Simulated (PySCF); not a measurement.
PySCF job for Ge(H)(NH2) (GeH₃N), SMILES [NH2][GeH] (connectivity only; charge and spin as stated), neutral, multiplicity 1, r2SCAN/def2-TZVPD. The structure is a stationary point at B3LYP-D3(BJ)/def2-TZVP.

```python
import numpy as np
from pyscf import gto, scf, dft, lo
from pyscf.data import radii
from pyscf.prop.polarizability import rks as pol

mol = gto.M(
    atom='''
    Ge    0.05162809   -0.41542348    0.00000000
    H    -1.55012769   -0.54297555    0.00000000
    N    -0.01118474    1.41267810    0.00000000
    H    -0.84966521    1.97270822    0.00000000
    H     0.82598706    1.97507195    0.00000000
    ''',
    basis='def2-TZVPD',
    charge=0,
    spin=0,
    symmetry=True,
    max_memory=1600,
    verbose=4,
)
mf = dft.RKS(mol, xc='r2scan').density_fit(auxbasis='def2-universal-jkfit')
mf.grids.level = 4
mf.conv_tol = 1e-10
mf.max_cycle = 100
mf.kernel()
mf.analyze()

# [left out here: the lines that compute and print the populations, bond orders and multipoles]
```

It prints:

```
[...]
Extra cycle  E= -2133.53091541504  delta_E= 1.41e-11  |g|= 1.77e-06  |ddm|= 4.12e-06
converged SCF energy = -2133.53091541504
**** SCF Summaries ****
Total Energy =                       -2133.530915415039544
Nuclear Repulsion Energy =              98.220647955071826
One-electron Energy =                -3167.174282836642305
Two-electron Energy =                  935.422719466530680
Two-electron Coulomb Energy =         1022.438793879003811
DFT Exchange-Correlation Energy =      -87.016074412473174
HOMO-LUMO gap [eV] =                     3.385725761733923
Wave-function symmetry = A'
occupancy for each irrep:     A'   A"
                              16    5
**** MO energy ****
MO #1 (A' #1), energy= -398.137655280176 occ= 2
MO #2 (A' #2), energy= -49.5727186451567 occ= 2
MO #3 (A" #1), energy= -44.064100141355 occ= 2
MO #4 (A' #3), energy= -44.0616915753837 occ= 2
MO #5 (A' #4), energy= -44.0605732647152 occ= 2
MO #6 (A' #5), energy= -14.1654721286483 occ= 2
MO #7 (A' #6), energy= -6.13980774685261 occ= 2
MO #8 (A" #2), energy= -4.29724301686475 occ= 2
MO #9 (A' #7), energy= -4.28956894039092 occ= 2
MO #10 (A' #8), energy= -4.28508696200888 occ= 2
MO #11 (A' #9), energy= -1.10872550038195 occ= 2
MO #12 (A" #3), energy= -1.10577529291463 occ= 2
MO #13 (A" #4), energy= -1.10224882028058 occ= 2
MO #14 (A' #10), energy= -1.10039461907301 occ= 2
MO #15 (A' #11), energy= -1.09657825928472 occ= 2
MO #16 (A' #12), energy= -0.815135328577391 occ= 2
MO #17 (A' #13), energy= -0.486344149694284 occ= 2
MO #18 (A' #14), energy= -0.466000472523878 occ= 2
MO #19 (A' #15), energy= -0.324155533814157 occ= 2
MO #20 (A" #5), energy= -0.260587118059267 occ= 2
MO #21 (A' #16), energy= -0.213292005961989 occ= 2
MO #22 (A" #6), energy= -0.0888688781122919 occ= 0
MO #23 (A' #17), energy= -0.00671121900921179 occ= 0
MO #24 (A' #18), energy= 0.0474972955229368 occ= 0
MO #25 (A' #19), energy= 0.0624827994838071 occ= 0
MO #26 (A' #20), energy= 0.0900636739489277 occ= 0
MO #27 (A' #21), energy= 0.093374598699289 occ= 0
MO #28 (A" #7), energy= 0.109257885274123 occ= 0
MO #29 (A' #22), energy= 0.141358451409715 occ= 0
MO #30 (A" #8), energy= 0.142330676694525 occ= 0
MO #31 (A' #23), energy= 0.166515178574278 occ= 0
MO #32 (A' #24), energy= 0.177256272567174 occ= 0
MO #33 (A" #9), energy= 0.18323611841361 occ= 0
MO #34 (A' #25), energy= 0.184969492437454 occ= 0
MO #35 (A' #26), energy= 0.228267903845886 occ= 0
MO #36 (A" #10), energy= 0.236909627338161 occ= 0
MO #37 (A' #27), energy= 0.237416640034986 occ= 0
MO #38 (A" #11), energy= 0.278258514771813 occ= 0
MO #39 (A' #28), energy= 0.283690139948335 occ= 0
MO #40 (A' #29), energy= 0.305649269333062 occ= 0
MO #41 (A' #30), energy= 0.322671005446574 occ= 0
MO #42 (A" #12), energy= 0.341398539981117 occ= 0
MO #43 (A' #31), energy= 0.348531164831053 occ= 0
MO #44 (A' #32), energy= 0.368008320657665 occ= 0
MO #45 (A" #13), energy= 0.383073992243498 occ= 0
MO #46 (A' #33), energy= 0.390270821286007 occ= 0
MO #47 (A" #14), energy= 0.390751943265693 occ= 0
MO #48 (A' #34), energy= 0.421513821993028 occ= 0
MO #49 (A' #35), energy= 0.438763930379506 occ= 0
MO #50 (A' #36), energy= 0.471381475072963 occ= 0
MO #51 (A" #15), energy= 0.487282893908922 occ= 0
MO #52 (A' #37), energy= 0.518307880360643 occ= 0
MO #53 (A" #16), energy= 0.533169136575644 occ= 0
MO #54 (A' #38), energy= 0.544857960646366 occ= 0
MO #55 (A' #39), energy= 0.581030582914682 occ= 0
MO #56 (A" #17), energy= 0.625346603607971 occ= 0
MO #57 (A' #40), energy= 0.631773905380971 occ= 0
MO #58 (A' #41), energy= 0.675023648291422 occ= 0
MO #59 (A' #42), energy= 0.708487931090751 occ= 0
MO #60 (A' #43), energy= 0.78784474899 occ= 0
MO #61 (A' #44), energy= 0.875834769575377 occ= 0
MO #62 (A' #45), energy= 0.918860907557487 occ= 0
MO #63 (A' #46), energy= 0.966945157707922 occ= 0
MO #64 (A" #18), energy= 1.00352917400099 occ= 0
MO #65 (A" #19), energy= 1.0360062218263 occ= 0
MO #66 (A' #47), energy= 1.0802838727293 occ= 0
MO #67 (A' #48), energy= 1.09943057890969 occ= 0
MO #68 (A" #20), energy= 1.10195283979823 occ= 0
MO #69 (A' #49), energy= 1.15585791911958 occ= 0
MO #70 (A" #21), energy= 1.15875926690732 occ= 0
MO #71 (A' #50), energy= 1.17783618556957 occ= 0
MO #72 (A" #22), energy= 1.22829897862829 occ= 0
MO #73 (A' #51), energy= 1.23611600195735 occ= 0
MO #74 (A" #23), energy= 1.3039198772214 occ= 0
MO #75 (A' #52), energy= 1.33228723942925 occ= 0
MO #76 (A' #53), energy= 1.41266534147547 occ= 0
MO #77 (A' #54), energy= 1.46722313594715 occ= 0
MO #78 (A' #55), energy= 1.50293279697483 occ= 0
MO #79 (A" #24), energy= 1.56500185349508 occ= 0
MO #80 (A' #56), energy= 1.65050304642828 occ= 0
MO #81 (A" #25), energy= 1.87246875191266 occ= 0
MO #82 (A' #57), energy= 1.93598564104658 occ= 0
MO #83 (A" #26), energy= 1.96642742337565 occ= 0
MO #84 (A' #58), energy= 1.96877388906679 occ= 0
MO #85 (A" #27), energy= 2.08307537295229 occ= 0
MO #86 (A' #59), energy= 2.2110537300889 occ= 0
MO #87 (A' #60), energy= 2.35859144305242 occ= 0
MO #88 (A" #28), energy= 2.37424863594515 occ= 0
MO #89 (A' #61), energy= 2.45688232842489 occ= 0
MO #90 (A' #62), energy= 2.57529085053109 occ= 0
MO #91 (A' #63), energy= 2.71659782509754 occ= 0
MO #92 (A' #64), energy= 2.77911866374587 occ= 0
MO #93 (A' #65), energy= 2.79495953984612 occ= 0
MO #94 (A" #29), energy= 2.81136746369176 occ= 0
MO #95 (A" #30), energy= 2.8423015080179 occ= 0
MO #96 (A' #66), energy= 2.86598206242153 occ= 0
MO #97 (A' #67), energy= 2.93028834083305 occ= 0
MO #98 (A' #68), energy= 2.99836591510159 occ= 0
MO #99 (A' #69), energy= 3.03043276270335 occ= 0
MO #100 (A' #70), energy= 3.28720228701576 occ= 0
MO #101 (A' #71), energy= 3.48649379884043 occ= 0
MO #102 (A" #31), energy= 3.70607497175234 occ= 0
MO #103 (A' #72), energy= 4.14306925067363 occ= 0
MO #104 (A" #32), energy= 4.20426113674602 occ= 0
MO #105 (A' #73), energy= 4.24558531811571 occ= 0
MO #106 (A" #33), energy= 4.36378622216661 occ= 0
MO #107 (A" #34), energy= 4.37530790659481 occ= 0
MO #108 (A' #74), energy= 4.55898244886069 occ= 0
MO #109 (A' #75), energy= 4.66247370439366 occ= 0
MO #110 (A" #35), energy= 4.82421001902122 occ= 0
MO #111 (A' #76), energy= 4.91007913972524 occ= 0
MO #112 (A" #36), energy= 4.91193544901472 occ= 0
MO #113 (A' #77), energy= 5.05505975335807 occ= 0
MO #114 (A' #78), energy= 5.10019518216556 occ= 0
MO #115 (A' #79), energy= 5.45935284097167 occ= 0
MO #116 (A' #80), energy= 5.91558674030172 occ= 0
MO #117 (A' #81), energy= 6.00485183401068 occ= 0
MO #118 (A' #82), energy= 32.1091163310686 occ= 0
 ** Mulliken pop on meta-lowdin orthogonal AOs  **
 ** Mulliken pop  **
pop of  0 Ge 1s           1.99998
pop of  0 Ge 2s           1.99969
pop of  0 Ge 3s           1.99905
pop of  0 Ge 4s           1.70889
pop of  0 Ge 5s           0.00497
pop of  0 Ge 6s           0.00086
pop of  0 Ge 7s           0.00030
pop of  0 Ge 2px          1.99995
pop of  0 Ge 2py          1.99995
pop of  0 Ge 2pz          1.99995
pop of  0 Ge 3px          1.99986
pop of  0 Ge 3py          1.99982
pop of  0 Ge 3pz          1.99981
pop of  0 Ge 4px          1.03967
pop of  0 Ge 4py          0.65717
pop of  0 Ge 4pz          0.33226
pop of  0 Ge 5px          0.00407
pop of  0 Ge 5py          0.00468
pop of  0 Ge 5pz          0.00016
pop of  0 Ge 6px          0.00023
pop of  0 Ge 6py          0.00017
pop of  0 Ge 6pz          0.00009
pop of  0 Ge 3dxy         1.99924
pop of  0 Ge 3dyz         1.99938
pop of  0 Ge 3dz^2        1.99918
pop of  0 Ge 3dxz         1.99936
pop of  0 Ge 3dx2-y2      1.99874
pop of  0 Ge 4dxy         0.00066
pop of  0 Ge 4dyz         0.00465
pop of  0 Ge 4dz^2        0.00353
pop of  0 Ge 4dxz         0.00035
pop of  0 Ge 4dx2-y2      0.00449
pop of  0 Ge 5dxy         0.00027
pop of  0 Ge 5dyz         0.00425
pop of  0 Ge 5dz^2        0.00257
pop of  0 Ge 5dxz         0.00023
pop of  0 Ge 5dx2-y2      0.00146
pop of  0 Ge 6dxy         0.00029
pop of  0 Ge 6dyz         0.00044
pop of  0 Ge 6dz^2        0.00022
pop of  0 Ge 6dxz         0.00001
pop of  0 Ge 6dx2-y2      0.00018
pop of  0 Ge 7dxy         0.00017
pop of  0 Ge 7dyz         0.00076
pop of  0 Ge 7dz^2        0.00025
pop of  0 Ge 7dxz         0.00003
pop of  0 Ge 7dx2-y2      0.00034
pop of  0 Ge 4f-3         0.00021
pop of  0 Ge 4f-2         0.00000
pop of  0 Ge 4f-1         0.00009
pop of  0 Ge 4f+0         0.00027
pop of  0 Ge 4f+1         0.00012
pop of  0 Ge 4f+2         0.00026
pop of  0 Ge 4f+3         0.00010
pop of  1 H 1s            1.09908
pop of  1 H 2s            0.00170
pop of  1 H 3s            0.00064
pop of  1 H 2px           0.00148
pop of  1 H 2py           0.00013
pop of  1 H 2pz           0.00007
pop of  1 H 3px           0.00113
pop of  1 H 3py           0.00028
pop of  1 H 3pz           0.00001
pop of  2 N 1s            1.99993
pop of  2 N 2s            1.34930
pop of  2 N 3s            0.00156
pop of  2 N 4s            0.00225
pop of  2 N 5s            0.00071
pop of  2 N 6s            0.00007
pop of  2 N 2px           1.24218
pop of  2 N 2py           1.33933
pop of  2 N 2pz           1.63289
pop of  2 N 3px           0.00113
pop of  2 N 3py           0.00106
pop of  2 N 3pz           0.01306
pop of  2 N 4px           0.00051
pop of  2 N 4py           0.00086
pop of  2 N 4pz           0.00008
pop of  2 N 3dxy          0.00114
pop of  2 N 3dyz          0.00008
pop of  2 N 3dz^2         0.00223
pop of  2 N 3dxz          0.00001
pop of  2 N 3dx2-y2       0.00046
pop of  2 N 4dxy          0.00058
pop of  2 N 4dyz          0.00006
pop of  2 N 4dz^2         0.00028
pop of  2 N 4dxz          0.00000
pop of  2 N 4dx2-y2       0.00012
pop of  2 N 5dxy          0.00068
pop of  2 N 5dyz          0.00037
pop of  2 N 5dz^2         0.00043
pop of  2 N 5dxz          0.00000
pop of  2 N 5dx2-y2       0.00031
pop of  2 N 4f-3          0.00089
pop of  2 N 4f-2          0.00000
pop of  2 N 4f-1          0.00036
pop of  2 N 4f+0          0.00035
pop of  2 N 4f+1          0.00035
pop of  2 N 4f+2          0.00000
pop of  2 N 4f+3          0.00002
pop of  3 H 1s            0.74780
pop of  3 H 2s            0.00466
pop of  3 H 3s            0.00382
pop of  3 H 2px           0.00087
pop of  3 H 2py           0.00052
pop of  3 H 2pz           0.00400
pop of  3 H 3px           0.00042
pop of  3 H 3py           0.00038
pop of  3 H 3pz           0.00135
pop of  4 H 1s            0.74874
pop of  4 H 2s            0.00456
pop of  4 H 3s            0.00369
pop of  4 H 2px           0.00068
pop of  4 H 2py           0.00035
pop of  4 H 2pz           0.00407
pop of  4 H 3px           0.00058
pop of  4 H 3py           0.00036
pop of  4 H 3pz           0.00131
 [note: PySCF takes these on meta-Lowdin orbitals]
 ** Mulliken atomic charges  **
charge of    0Ge =      0.22629
charge of    1H =     -0.10451
charge of    2N =     -0.59363
charge of    3H =      0.23619
charge of    4H =      0.23566
Dipole moment(X, Y, Z, Debye):  0.06552,  1.56805,  0.00000
Mulliken charges [ 0.0613 -0.0609 -0.4095  0.2051  0.2041] spin [0. 0. 0. 0. 0.]
lowdin charges [ 0.6272 -0.237  -0.3493 -0.0152 -0.0257] spin [0. 0. 0. 0. 0.]
meta_lowdin charges [ 0.2263 -0.1045 -0.5936  0.2362  0.2357] spin [0. 0. 0. 0. 0.]
IAO charges [ 0.2947 -0.1279 -0.7141  0.2736  0.2736] spin [0. 0. 0. 0. 0.]
bond order Ge1-H2: Mayer 0.970, Wiberg (Lowdin) 1.136
bond order Ge1-N3: Mayer 1.270, Wiberg (Lowdin) 1.845
bond order H2-N3: Mayer 0.033, Wiberg (Lowdin) 0.270
bond order Ge1-H4: Mayer 0.023, Wiberg (Lowdin) 0.183
bond order N3-H4: Mayer 0.976, Wiberg (Lowdin) 1.155
bond order Ge1-H5: Mayer -0.013, Wiberg (Lowdin) 0.200
bond order N3-H5: Mayer 0.984, Wiberg (Lowdin) 1.170
bond order H4-H5: Mayer -0.002, Wiberg (Lowdin) 0.135
dipole / D [0.0655 1.5681 0.    ] traceless quadrupole (Buckingham) / D A [[-2.548   0.9791  0.    ]
 [ 0.9791  3.4177  0.    ]
 [ 0.      0.     -0.8697]]
ESP charges [ 0.0549 -0.0468 -0.5894  0.2932  0.288 ]
Isotropic polarizability 46.4042337238
Polarizability anisotropy 13.9601576521
```

The run converged.
